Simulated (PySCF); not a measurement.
Input for PySCF:
```python
from pyscf import gto, scf, dft, tdscf

mol = gto.Mole()
mol.atom = '''
    B     0.34076110    0.18818735    0.03269044
    C    -0.97564887   -0.53823971   -0.09541875
    C    -2.02742428   -1.11816412   -0.19794513
    H    -2.94531271   -1.62470556   -0.28761687
    C     0.51115663    1.60374542   -0.64336397
    H     1.54636061    1.84920129   -0.86968579
    H     0.15446865    2.36374043    0.05372474
    H    -0.07782584    1.72064572   -1.55061031
    C     1.51695432   -0.48485765    0.84121638
    H     2.25177687    0.22863600    1.20712024
    H     2.04638986   -1.16908112    0.17623829
    H     1.17011034   -1.08427711    1.68044628
'''
mol.basis = '6-31g'
mol.verbose = 3
mol.build()

mf = dft.RKS(mol)
mf.xc = 'pbe0'
mf.kernel()
td = mf.TDA()
td.nstates = 15
td.kernel()
td.analyze()
```

Question: Give the lowest excitation energy found at the level PBE0/6-31G, TDA in PySCF.

Answer: 4.59 eV

Question: Give the number of basis functions at the level PBE0/6-31G, TDA.

Answer: 59

Question: Estimate the total energy that PBE0/6-31G, TDA returns for this input.

Answer: -181.1655 Eh

Question: Predict the excitation energies found from PBE0/6-31G, TDA.

Answer: 4.59, 6.13, 6.36, 6.80, 7.71, 8.37 eV

Question: Give the HOMO energy at the level PBE0/6-31G, TDA.

Answer: -7.53 eV
